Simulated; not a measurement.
Reactions of CH5ClFNSi, SMILES `C[Si](N)(F)Cl`.

Isolated molecules relaxed with PBE0-D4/def2-TZVP; ΔE leaves out vibrations. CCSD(T)/CBS adds triple-zeta CCSD(T) − MP2 to the extrapolated MP2 energy (def2 sets, frozen cores). This one scheme is used for every species. Functionals use def2-TZVPP. Triplets are unrestricted, without spin–orbit coupling. For Ga outer-core shells are correlated without core-valence functions, which leaves a few kJ/mol of doubt a bond. Scalar relativity is left out up to krypton. One conformer a species, not always the lowest.

| reaction | HF/CBS(def2) (kcal/mol) | MP2/CBS(def2) (kcal/mol) | B2PLYP (kcal/mol) | ωB97M-V (kcal/mol) | CCSD(T)/CBS(def2) (kcal/mol) |
| --- | --- | --- | --- | --- | --- |
| `C[Si](N)(F)Cl` + `[AlH2][O][GaH2]` → `C[Si](F)(Cl)[O][AlH2]` + `[NH2][GaH2]` | -10.7 | -11.0 | -9.9 | -10.0 | -11.4 |
| `C[Si](N)(F)Cl` + H₂O → `C[Si](N)(O)Cl` + H–F | 11.8 | 9.3 | 10.4 | 10.2 | 9.8 |
| `C[Si](N)(F)Cl` + `BO` → `C[Si](N)(F)BO` + HCl | 38.1 | 36.7 | 34.8 | 35.3 | 34.1 |
| `C[Si](N)(F)Cl` → `FCN[SiH2]Cl` | 69.1 | 74.9 | 70.0 | 70.8 | 72.0 |
| `C[Si](N)(F)Cl` → `[CH2]` (triplet) + `N[SiH](F)Cl` | 80.7 | 120.5 | 114.5 | 118.3 | 117.1 |
| `C[Si](N)(F)Cl` + `[SH][Al]([SH])[SH]` → `C[Si](N)(S)Cl` + `[F][Al]([SH])[SH]` | 6.7 | 3.2 | 4.2 | 4.3 | 4.0 |
| `C[Si](N)(F)Cl` + H₂ → `C[SiH](N)Cl` + H–F | 32.3 | 32.5 | 32.4 | 33.0 | 31.7 |
| `C[Si](N)(F)Cl` + `[OH][AlH2]` → `C[Si](F)(Cl)[O][AlH2]` + NH₃ | -20.4 | -17.1 | -17.3 | -16.7 | -17.6 |
| `C[Si](N)(F)Cl` → `CF` + `N[Si]Cl` | 89.5 | 97.8 | 88.7 | 89.9 | 92.4 |
| `C[Si](N)(F)Cl` → `N[SiH](F)CCl` | 45.8 | 47.1 | 45.4 | 46.1 | 45.6 |

Largest T1 diagnostic: 0.015, for `[AlH2][O][GaH2]`.

Wall times of runs on species here (2 to 13 atoms): PBE0-D4/def2-TZVPP single point (23 runs), 0.05 to 6 s each on 2 to 4 threads, plus one NVIDIA H100 GPU for one of the runs; PBE0-D4/def2-TZVP vibrational analysis (19 runs), 0.15 s to 3.4 min each on 2 to 4 threads, plus one NVIDIA H100 GPU for one of the runs. They ran on various AMD EPYC, Arm Neoverse and Intel Xeon processors (where recorded). Some hosts and some GPUs were shared, and the program was a development build.
